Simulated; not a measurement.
Fm2+, 98 electrons, occupied as [Rn] 5f(5/2: 6, 7/2: 5) 7p(1/2: 1, 3/2: 0) (not the ground configuration).

Calculated with a radial shooting solver on a logarithmic mesh with Libxc functionals: Dirac Kohn-Sham, relativistic LDA (MacDonald-Vosko exchange, VWN5 correlation), spin-unpolarised, spherical densities, finite nucleus; Fermi nuclear charge, rms radius 5.89 fm (estimated from 0.836 A^(1/3) + 0.57 fm).

Energy parts (Ry):
total: -69540.7829
kinetic: 89006.9145
electron-nucleus: -183159.3437
Hartree: 25510.0638
exchange-correlation: -898.4176

Orbitals (lengths in bohr, moments of r in powers of bohr):
1s1/2: occ. 2; eigenvalue (Ry) -10361.87; <1/r> 142.5; <r^4> 1.267e-07
2s1/2: occ. 2; eigenvalue (Ry) -2002.185; <1/r> 36.78; <r^4> 0.00001640
2p1/2: occ. 2; eigenvalue (Ry) -1939.611; <1/r> 36.81; <r^4> 9.093e-06
2p3/2: occ. 4; eigenvalue (Ry) -1517.365; <1/r> 25.03; <r^4> 0.00001992
3s1/2: occ. 2; eigenvalue (Ry) -520.0836; <1/r> 13.25; <r^4> 0.0005809
3p1/2: occ. 2; eigenvalue (Ry) -490.8251; <1/r> 13.18; <r^4> 0.0004828
3p3/2: occ. 4; eigenvalue (Ry) -391.2745; <1/r> 10.04; <r^4> 0.0008524
3d3/2: occ. 4; eigenvalue (Ry) -345.2558; <1/r> 9.956; <r^4> 0.0005259
3d5/2: occ. 6; eigenvalue (Ry) -325.9828; <1/r> 9.379; <r^4> 0.0006153
4s1/2: occ. 2; eigenvalue (Ry) -139.7778; <1/r> 5.694; <r^4> 0.01130
4p1/2: occ. 2; eigenvalue (Ry) -126.1028; <1/r> 5.591; <r^4> 0.01122
4p3/2: occ. 4; eigenvalue (Ry) -99.03528; <1/r> 4.511; <r^4> 0.01859
4d3/2: occ. 4; eigenvalue (Ry) -77.40427; <1/r> 4.344; <r^4> 0.01850
4d5/2: occ. 6; eigenvalue (Ry) -72.56577; <1/r> 4.140; <r^4> 0.02113
4f5/2: occ. 6; eigenvalue (Ry) -43.90607; <1/r> 3.906; <r^4> 0.01957
4f7/2: occ. 8; eigenvalue (Ry) -42.55569; <1/r> 3.830; <r^4> 0.02085
5s1/2: occ. 2; eigenvalue (Ry) -33.35244; <1/r> 2.593; <r^4> 0.1831
5p1/2: occ. 2; eigenvalue (Ry) -27.67128; <1/r> 2.483; <r^4> 0.2106
5p3/2: occ. 4; eigenvalue (Ry) -20.60627; <1/r> 2.067; <r^4> 0.3546
5d3/2: occ. 4; eigenvalue (Ry) -12.27250; <1/r> 1.851; <r^4> 0.5424
5d5/2: occ. 6; eigenvalue (Ry) -11.21907; <1/r> 1.768; <r^4> 0.6320
6s1/2: occ. 2; eigenvalue (Ry) -5.92801; <1/r> 1.083; <r^4> 4.337
6p1/2: occ. 2; eigenvalue (Ry) -4.20931; <1/r> 0.9666; <r^4> 6.790
6p3/2: occ. 4; eigenvalue (Ry) -3.07575; <1/r> 0.7894; <r^4> 13.56
5f5/2: occ. 6; eigenvalue (Ry) -2.06808; <1/r> 1.265; <r^4> 3.701
5f7/2: occ. 5; eigenvalue (Ry) -1.91509; <1/r> 1.227; <r^4> 4.306
7p1/2: occ. 1; eigenvalue (Ry) -1.00568; <1/r> 0.3459; <r^4> 309.9
7p3/2: occ. 0; eigenvalue (Ry) -0.85757; <1/r> 0.3017; <r^4> 515.2

The highest occupied level is 7p1/2 at -13.683 eV. The density falls to 0.001 e/bohr^3 at r = 4.40 bohr. The electron density at the nucleus is 1.194e+07 e/bohr^3. Summed over all electrons, <r^2> = 63.30 bohr^2, which gives a Langevin (diamagnetic) susceptibility term of -50.1 x 10^-6 cm^3/mol.

Run time: the calculation behind this took 0.28 s (wall time) on one thread (processor not recorded).
